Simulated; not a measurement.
Reactions of Cl₂H₃InSi, SMILES `[SiH3][In]([Cl])[Cl]`.

Program: an electronic-structure code. Geometries: PBE0-D4/def2-TZVP. ΔE: electronic, gas phase. CBS: MP2 limit from def2 TZ/QZ plus the TZ coupled-cluster correction, frozen cores. This one scheme is used for every species. Functionals use def2-TZVPP. B3LYP here is the variant with VWN-RPA as its local correlation; programs differ in this. def2 core potentials past Kr. For Hf, I, In outer-core shells are correlated without core-valence functions, which leaves a few kJ/mol of doubt a bond. Scalar relativity is left out up to krypton. One conformer a species, not always the lowest.

```tsv
reaction	CCSD(T)/CBS(def2) (kJ/mol)
`[SiH3][In]([Cl])[Cl]` + `C[O][Zn][OH]` → `C[O][Zn][O][SiH3]` + `[Cl][InH][Cl]`	?
`[SiH3][In]([Cl])[Cl]` + `[SiH3]N[SiH3]` → `[SiH3][N]([SiH3])[In]([Cl])[Cl]` + SiH₄	16
`[SiH3][In]([Cl])[Cl]` + `CSS` → `CSS[SiH3]` + `[Cl][InH][Cl]`	-13
`[SiH3][In]([Cl])[Cl]` + `C#C` → `C#[C][In]([Cl])[Cl]` + SiH₄	24
`[SiH3][In]([Cl])[Cl]` + `[SiH3]P` → `[SiH3]P[SiH3]` + `[Cl][InH][Cl]`	17
`[SiH3][In]([Cl])[Cl]` + `[OH][Hf]([Cl])([Cl])[Cl]` → `[SiH3][O][Hf]([Cl])([Cl])[Cl]` + `[Cl][InH][Cl]`	?
`[SiH3][In]([Cl])[Cl]` + CH₃NH₂ → `C[NH][In]([Cl])[Cl]` + SiH₄	35
`[SiH3][In]([Cl])[Cl]` + NH₃ → `[NH2][In]([Cl])[Cl]` + SiH₄	37
`[SiH3][In]([Cl])[Cl]` + `C=CI` → `[SiH3]/C=C/I` + `[Cl][InH][Cl]`	40
`[SiH3][In]([Cl])[Cl]` + `NN[SiH3]` → `NN([SiH3])[SiH3]` + `[Cl][InH][Cl]`	?
```

(1) Fill in the missing values. (Best estimate.)

Largest T1 diagnostic: 0.017, for `C[O][Zn][OH]`.

## Answers

(1) Computed: `[SiH3][In]([Cl])[Cl]` + `C[O][Zn][OH]` → `C[O][Zn][O][SiH3]` + `[Cl][InH][Cl]`: -61.5 kJ/mol; `[SiH3][In]([Cl])[Cl]` + `[OH][Hf]([Cl])([Cl])[Cl]` → `[SiH3][O][Hf]([Cl])([Cl])[Cl]` + `[Cl][InH][Cl]`: -65.8 kJ/mol; `[SiH3][In]([Cl])[Cl]` + `NN[SiH3]` → `NN([SiH3])[SiH3]` + `[Cl][InH][Cl]`: -9.5 kJ/mol.

Wall-clock times of runs on species here (4 to 12 atoms): PBE0-D4/def2-TZVPP single point (23 runs), 0.4 to 6 s each on 2 to 4 threads, plus one NVIDIA H100 GPU for 3 of the runs; PBE0-D4/def2-TZVP vibrational analysis (22 runs), 6 s to 3 min each on 2 to 4 threads, plus one NVIDIA H100 GPU for 3 of the runs. They ran on various AMD EPYC, Arm Neoverse and Intel Xeon processors (where recorded). Some hosts and some GPUs were shared, so the times are rough. The program was a development build.
